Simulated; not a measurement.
Reactions of CH3ClFNOSi (`C=N[Si](O)(F)Cl`).

Gas-phase electronic energies from the program, PBE0-D4/def2-TZVP geometries. CCSD(T)/CBS adds triple-zeta CCSD(T) − MP2 to the extrapolated MP2 energy (def2 sets, frozen cores). This one scheme is used for every species, atoms too. DFT in def2-TZVPP. No spin–orbit coupling; open shells (•) take unrestricted orbitals. Spin–orbit coupling would lower the free atoms: a little for C, Cl, F, O, Si. For Br, Ge outer-core shells are correlated without core-valence functions, so the limit isn't a true one: a few kJ/mol of doubt a bond, and 10 to 20 or more in all where bonds break to atoms. Scalar relativity is left out up to krypton. Each species was taken in one conformer, which may not be the lowest.

```csv
reaction,CCSD(T)/CBS(def2) (kJ/mol)
`C=N[Si](O)(F)Cl` + CH₃NH₂ → `CN[Si](O)(F)Cl` + `C=N`,-24
`C=N[Si](O)(F)Cl` + NH₃ → `C=N[Si](N)(O)F` + HCl,33
`C=N[Si](O)(F)Cl` + HBr → `O[Si](F)(Cl)Br` + `C=N`,-37
`C=N[Si](O)(F)Cl` → C• + Cl• + F• + 3 H• + N• + O• + Si•,3700
`C=N[Si](O)(F)Cl` + silanol → `O[Si](F)(Cl)O[SiH3]` + `C=N`,-81
`C=N[Si](O)(F)Cl` + HCl → `O[Si](F)(Cl)Cl` + `C=N`,-43
`C=N[Si](O)(F)Cl` + H₂ → `C=N[SiH](O)F` + HCl,?
`C=N[Si](O)(F)Cl` + `[CH3][GeH2][Br]` → `O[Si](F)(Cl)Br` + `C=[N][GeH2][CH3]`,?
`C=N[Si](O)(F)Cl` + H₂O → `O[Si](O)(F)Cl` + `C=N`,-59
`C=N[Si](O)(F)Cl` → `F[Si]Cl` + `C=NO`,?
```

(1) Fill in the missing values. (Estimate.)

Largest T1 diagnostic: 0.014, for `C=NO`.

Results:

(1) The calculation gave: `C=N[Si](O)(F)Cl` + H₂ → `C=N[SiH](O)F` + HCl: +85.0 kJ/mol; `C=N[Si](O)(F)Cl` + `[CH3][GeH2][Br]` → `O[Si](F)(Cl)Br` + `C=[N][GeH2][CH3]`: +47.6 kJ/mol; `C=N[Si](O)(F)Cl` → `F[Si]Cl` + `C=NO`: +485.0 kJ/mol.

Wall times of runs on species here (2 to 11 atoms): PBE0-D4/def2-TZVPP single point (20 runs), 0.05 to 7 s each on 2 to 4 threads, plus one NVIDIA H100 GPU for one of the runs; PBE0-D4/def2-TZVP vibrational analysis (15 runs), 0.15 s to 5.1 min each on 2 to 4 threads. They ran on various AMD EPYC, Arm Neoverse and Intel Xeon processors (where recorded). Some hosts and some GPUs were shared, and the program was a development build.
